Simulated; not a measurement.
Reaction (isomerisation): `CC([SiH3])[AsH2]` → `C[AsH]C[SiH3]`

Computed with an electronic-structure code on PBE0-D4/def2-TZVP structures; ΔE is electronic, products minus reactants. CBS: MP2 limit from def2 TZ/QZ plus the TZ coupled-cluster correction, frozen cores. DFT in def2-TZVPP. For As outer-core shells are correlated without core-valence functions, which leaves a few kJ/mol of doubt a bond. Scalar relativity is left out up to krypton. Each species was taken in one conformer, which may not be the lowest.

`CC([SiH3])[AsH2]`:

```xyz
13

C    -1.005   -0.952   -0.144
C     0.253   -0.148   -0.449
Si    1.355    0.047    1.062
As   -0.094    1.642   -1.230
H    -1.620   -0.451    0.608
H    -0.760   -1.949    0.239
H    -1.623   -1.080   -1.037
H     0.855   -0.657   -1.211
H     1.686   -1.291    1.624
H     2.618    0.750    0.712
H     0.640    0.832    2.106
H    -1.072    2.077   -0.143
H    -1.232    1.182   -2.137
```

`C[AsH]C[SiH3]`:

```xyz
13

C    -0.382    2.137   -1.010
As   -0.177    1.131    0.669
C     0.586   -0.528   -0.087
Si    0.309   -2.016    1.011
H    -0.858    1.537   -1.786
H    -0.980    3.029   -0.821
H     0.607    2.450   -1.349
H    -1.615    0.619    0.704
H     0.165   -0.715   -1.078
H     1.660   -0.359   -0.205
H     1.030   -3.207    0.484
H     0.796   -1.743    2.390
H    -1.143   -2.335    1.078
```

```json
{"level": "B2PLYP", "ΔE (kcal/mol)": "-6.4"}
{"level": "PBE0", "ΔE (kcal/mol)": "-5.9"}
```

Q: What does CCSD(T)/CBS give? (An estimate is asked.)

A: the program gave: -5.5 kcal/mol. The listed levels differ from it by -0.9, -0.4 kcal/mol.

Q: What do rigid-rotor, harmonic-oscillator terms from PBE0-D4/def2-TZVP frequencies (298.15 K, 1 bar) make of the CCSD(T)/CBS value? (Best estimate.)

A: the program gave: ΔZPE = +0.7 kcal/mol, ΔH = -4.6 kcal/mol, ΔS = 13 J/(mol·K), ΔG = -5.6 kcal/mol. Modes under 50 cm⁻¹ make the entropy rough.

Largest T1 diagnostic among the species: 0.011.

In def2-TZVPP, CCSD(T) changes the Hartree–Fock value by +1.1 kcal/mol (the triples alone add +0.2 kcal/mol) and MP2 changes it by +0.7 kcal/mol. At CCSD(T), def2-SVP lies +3.7 kcal/mol from the extrapolated value and def2-TZVPP −0.4 kcal/mol.

CCSD(T)/CBS has its own doubt, a few kJ/mol and more with outer-core shells, so smaller differences from it don't rank the levels.

Wall times of runs on species here (13 atoms): PBE0-D4/def2-TZVPP single point (2 runs), 4.6 to 6 s each; CCSD(T)/def2-SVP single point (2 runs), 11 s each; PBE0-D4/def2-TZVP relaxation (2 runs), 42 to 64 s each; PBE0-D4/def2-TZVP vibrational analysis (2 runs), 3.7 to 4.2 min each; CCSD(T)/def2-TZVPP single point (2 runs), 4.1 to 5.1 min each. They ran on 4 threads of Arm Neoverse V1 or virtual AMD Turin. The hosts were shared with other jobs. The program was a development build.
